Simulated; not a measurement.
Values are calculated unless marked as measured or tabulated.
All-electron atom: F+ in [He] 2s2 2p(up 3, down 1). Level of theory: non-relativistic Kohn-Sham, PBE, spin-polarised, spherical densities, point nucleus (a radial shooting solver on a logarithmic mesh with Libxc functionals).

Normalised radial functions P(r) = r R(r), r in bohr:

```
   r/bohr * 1s up, o 2s up, + 2s down (the largest magnitude, 2.13, reaches the edge; | marks zero, & curves that meet)
  0.01575                             | &      *
  0.01939                             |  &       *
  0.02387                             |  &         *
  0.02916                             |   &          *
   0.0359                             |   &            *
   0.0442                             |    &             *
  0.05441                             |    &                *
    0.067                             |     &                 *
  0.08249                             |     &                   *
   0.1016                             |     &                    *
    0.125                             |    &                     *
    0.154                             |   &                     *
   0.1895                             |  &                   *
   0.2334                             |&                  *
   0.2873                           & |               *
   0.3538                       o+    |          *
   0.4356                    &        |      *
   0.5363                 o+          |   *
   0.6603                &            | *
   0.8064                &            |*
   0.9929                 &           *
    1.222                   &         *
    1.505                      &      *
    1.853                         &   *
    2.282                           & *
    2.809                            &*
    3.459                             &
```

1s up: eigenvalue -683.70 eV, 0 radial nodes, <r> = 0.177 bohr, 90 % of the charge inside 0.316 bohr. 2s up: eigenvalue -48.881 eV, 1 radial node at r = 0.244 bohr, <r> = 0.955 bohr, 90 % of the charge inside 1.52 bohr. 2s down: eigenvalue -44.937 eV, 1 radial node at r = 0.243 bohr, <r> = 0.975 bohr, 90 % of the charge inside 1.56 bohr.

Cost: the run behind this took 0.1 s on one thread (processor not recorded).
